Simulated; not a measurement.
`C[O][Al]([NH2])[Cl]` + H₂ → `C[O][AlH][Cl]` + NH₃  (hydrogenolysis of the Al–N bond)

Gas-phase electronic energies from the program, PBE0-D4/def2-TZVP geometries. CBS: MP2 limit from def2 TZ/QZ plus the TZ coupled-cluster correction, frozen cores. This one scheme is used for every species. DFT in def2-TZVPP. HSE06 is defined as in plane-wave codes. One conformer a species, not always the lowest.

Task: Is it downhill or uphill in electronic energy at CCSD(T)/CBS, and by how much? (An estimate is asked.)

Result: The calculation gave: Uphill: ΔE = +0.71 eV.

Task: What do these levels give: PBE-D4, revPBE-D4, B97M-V, r2SCANh-D4, r2SCAN0-D4, HSE06-D4, BHLYP-D4, r2SCAN, r2SCAN0, CCSD(T)/def2-SVP, MP2/def2-TZVPP, CCSD(T)/def2-TZVPP? (Estimate.)

Result: the program gave: PBE-D4 0.65, revPBE-D4 0.68, B97M-V 0.58, r2SCANh-D4 0.74, r2SCAN0-D4 0.73, HSE06-D4 0.65, BHLYP-D4 0.70, r2SCAN 0.73, r2SCAN0 0.71, CCSD(T)/def2-SVP 0.62, MP2/def2-TZVPP 0.77, CCSD(T)/def2-TZVPP 0.69 eV.

Largest T1 diagnostic among the species: 0.011.

Leaving LDA and LC-ωPBE aside and taking each functional with its dispersion term where it has one, the values, not all of them listed here, spread over 0.17 eV, from B97M-V to r2SCAN-D4. LDA lies +0.06 eV from PBE without D4. In def2-TZVPP, CCSD(T) changes the Hartree–Fock value by +0.12 eV (the triples alone add +0.02 eV) and MP2 changes it by +0.19 eV. At CCSD(T), def2-SVP lies −0.09 eV from the extrapolated value and def2-TZVPP −0.02 eV.

Wall times of runs on species here (2 to 10 atoms): revPBE-D4/def2-TZVPP single point (4 runs), 0.1 to 2.1 s each; PBE-D4/def2-TZVPP single point (4 runs), 0.1 to 2.4 s each; r2SCAN-D4/def2-TZVPP single point (4 runs), 0.2 to 4.3 s each; PBE0-D4/def2-TZVP vibrational analysis (4 runs), 0.15 s to 2.2 min each. They ran on 2 to 4 threads of AMD EPYC 7R13 or Arm Neoverse V1 (where recorded). Some hosts were shared with other jobs. The program was a development build.
